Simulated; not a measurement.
Species: Tl3+. Configuration: [Kr] 4d10 4f14 5s1.75 5p6 5d10 5f0.25 (fractional occupations, a model configuration). Method: scalar-relativistic Kohn-Sham, exchange-only B88, spin-polarised, spherical densities, point nucleus; open shells are filled with parallel spins first (spin-orbit coupling, left out, can overturn this in heavy ions); computed with a radial shooting solver on a logarithmic mesh with Libxc functionals.

Radial electron density D(r) = 4 pi r^2 rho(r):

r (bohr)   D(r) (e/bohr)  spin D(r)
0.0006185          5.767    0.00104
0.0008518          9.296    0.00167
0.001173           14.77    0.00263
0.001615           23.00    0.00404
0.002207           34.51    0.00594
0.003039           50.40    0.00838
0.004185           69.95     0.0110
0.005764           90.58     0.0129
0.007938           107.0     0.0126
0.01093            113.0    0.00872
0.01505            107.0    0.00257
0.02073            100.0   0.000698
0.02832            110.6     0.0113
0.039              140.1     0.0291
0.05371            152.2     0.0245
0.07397            128.5    0.00104
0.1019             123.4     0.0313
0.1403             143.1     0.0601
0.1932             107.9   -0.00294
0.266              80.21     0.0861
0.3634             94.99     0.0883
0.5005             63.33     0.0167
0.6893             29.86      0.358
0.9492             22.52      0.369
1.307              13.21     0.0974
1.8                4.478     0.0215
2.479             0.8682     0.0423
3.414             0.1267     0.0614
4.664            0.05554     0.0539
6.423            0.02163     0.0216
8.845           0.002698    0.00270

D(r) has 4 maxima, at r = 0.0108, 0.0504, 0.140, 0.361 bohr, and minima at 0.0211, 0.0896, 0.256 bohr, inside which lie 1.89, 10.96, 30.04 electrons.

The run behind this took 0.34 s of wall time on one thread (processor not recorded).
